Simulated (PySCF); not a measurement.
One of the candidates below gave these computed data.

All candidates are C4H9NOSi2.

| technique | computed result |
| --- | --- |
| 1H NMR | chemical shifts (computed TMS as zero) by class: 6.64 (1 H), 6.60 (1 H), 6.26 (1 H), 4.98 (3 H), 4.70 (1 H), 4.49 (1 H), 4.23 (1 H) ppm [GIAO PBE0/pcSseg-1] |
| 13C NMR | chemical shifts (computed TMS as zero) by class: 146.7 (1 C), 135.9 (1 C), 123.5 (1 C), 51.0 (1 C) ppm [GIAO PBE0/pcSseg-1] |
| UV, strongest line | among the 8 lowest singlet transitions: S6 at 7.06 eV (176 nm, f = 0.109) [TDDFT B3LYP/def2-SVPD] |
| Rotational structure | rotational constants A, B, C: 2.536, 0.801, 0.651 GHz [GFN2-xTB] |
| NMR, other nuclei | isotropic shieldings of nuclei other than C and H, by class: -52 (1 N), 339 (1 O), 382 (1 Si), 390 (1 Si) ppm [GIAO PBE0/pcSseg-1] |
| Dipole | 3.07 D [B3LYP/def2-SVPD] |

Electronic properties: PySCF, gas phase, density fitting. Levels stand in brackets. Geometry: GFN2-xTB, one conformer, isolated molecule. NMR values are class means; diastereotopic atoms form classes of their own.

**Question.** Which candidate is it?
A. `N#C[C@H]1C[Si@@H](O[SiH3])C1`
B. `C#C[Si@@H](C)NC(=O)[SiH3]`
C. `C=C[SiH2][C@@H](C#N)O[SiH3]`
D. `CC(=O)C#C[Si@H](N)[SiH3]`
E. `N#C[C@]([SiH3])(C=O)C[SiH3]`

**Answer.** C. It is `C=C[SiH2][C@@H](C#N)O[SiH3]`. Numbering: `[CH2:1]=[CH:2][SiH2:3][C@@H:4]([C:5]#[N:6])[O:7][SiH3:8]`. Its formula, C4H9NOSi2, gives 3 degrees of unsaturation: 0 rings and 3 π bonds in the structure found. 4 carbons fall into 4 classes; from least to most shielded: terminal =CH2 carbon [C1] (146.7 ppm), alkene CH carbon [C2] (135.9 ppm), nitrile carbon [C5] (123.5 ppm), sp3 carbon bound to oxygen [C4] (51.0 ppm). Hydrogen classes from least to most shielded: 1 H on a terminal =CH2 carbon, C1 (6.64 ppm), 1 H on a terminal =CH2 carbon, C1 (6.60 ppm), 1 H on an alkene CH carbon, C2 (6.26 ppm), 3 H on an oxygen-bound silicon, Si8 (4.98 ppm), 1 H on an SiH2 silicon, Si3 (4.70 ppm), 1 H on an SiH2 silicon, Si3 (4.49 ppm), 1 H on an sp3 carbon bound to oxygen, C4 (4.23 ppm). The other shieldings belong to: -52 ppm, nitrile nitrogen [N6]; 339 ppm, silyl ether oxygen [O7]; 382 ppm, oxygen-bound silicon [Si8]; 390 ppm, SiH2 silicon [Si3]. The optimised geometry has point group C1 and is an asymmetric top.

The others, at the same levels:
- `N#C[C@H]1C[Si@@H](O[SiH3])C1` fails: it has 3 carbon classes against 4; its computed 13C shifts are 129.5 (1 C), 31.2 (2 C), 14.5 (1 C) ppm, 1H shifts are 5.40 (1 H), 5.26 (3 H), 2.70 (1 H), 2.15 (2 H), 2.13 (2 H) ppm and rotational constant A is 2.308 GHz (against 2.536 GHz).
- `CC(=O)C#C[Si@H](N)[SiH3]` fails: its computed 13C shifts are 188.2 (1 C), 108.5 (1 C), 104.7 (1 C), 36.7 (1 C) ppm, 1H shifts are 5.09 (1 H), 3.52 (3 H), 2.31 (3 H), 0.58 (2 H) ppm and smallest rotational constant is 0.495 GHz (against 0.651 GHz).
- `N#C[C@]([SiH3])(C=O)C[SiH3]` fails: its computed 13C shifts are 199.4 (1 C), 122.8 (1 C), 39.9 (1 C), 10.3 (1 C) ppm, 1H shifts are 9.87 (1 H), 4.15 (3 H), 3.90 (3 H), 1.70 (1 H), 1.03 (1 H) ppm and rotational constant A is 1.716 GHz (against 2.536 GHz).
- `C#C[Si@@H](C)NC(=O)[SiH3]` fails: its computed 13C shifts are 190.5 (1 C), 102.5 (1 C), 90.4 (1 C), 0.2 (1 C) ppm, 1H shifts are 5.47 (1 H), 5.28 (1 H), 4.02 (3 H), 1.87 (1 H), 0.54 (3 H) ppm and strongest line among the 8 lowest singlet transitions is S7 at 6.46 eV (192 nm, f = 0.122) (against S6 at 7.06 eV).

Each candidate is one conformer, not necessarily the lowest. The conformers computed, where there is a choice (atom-mapped SMILES and torsion angles):
- `[CH2:1]=[CH:2][SiH2:3][C@@H:4]([C:5]#[N:6])[O:7][SiH3:8]`: C1–C2–Si3–C4 -14°, C2–Si3–C4–C5 60°, Si3–C4–O7–Si8 172°
- `[N:1]#[C:2][C@H:3]1[CH2:4][Si@@H:5]([O:6][SiH3:7])[CH2:8]1`: C4–Si5–O6–Si7 53°
- `[CH3:1][C:2](=[O:3])[C:4]#[C:5][Si@H:6]([NH2:7])[SiH3:8]`: H–N7–Si6–C5 61°, H–N7–Si6–C5 -78°
- `[N:1]#[C:2][C@:3]([SiH3:4])([CH:5]=[O:6])[CH2:7][SiH3:8]`: C2–C3–C5–O6 -149°, C2–C3–C7–Si8 60°
- `[CH:1]#[C:2][Si@@H:3]([CH3:4])[NH:5][C:6](=[O:7])[SiH3:8]`: C2–Si3–N5–C6 175°, Si3–N5–C6–O7 0°

Cost: 9 timed runs behind this (inputs of 17 atoms) took 38 s to 2.4 min of wall time each (median 63 s), on one thread of various Arm Neoverse processors. For example: PBE0/pcSseg-1 NMR shielding (5 runs), 38 to 63 s each; TDDFT B3LYP/def2-SVPD (2 runs), 68 s to 1.7 min each; TDDFT PBE0/def2-SVPD, 1.9 min. This isn't a like-for-like benchmark. The hosts were shared, so the times are rough.
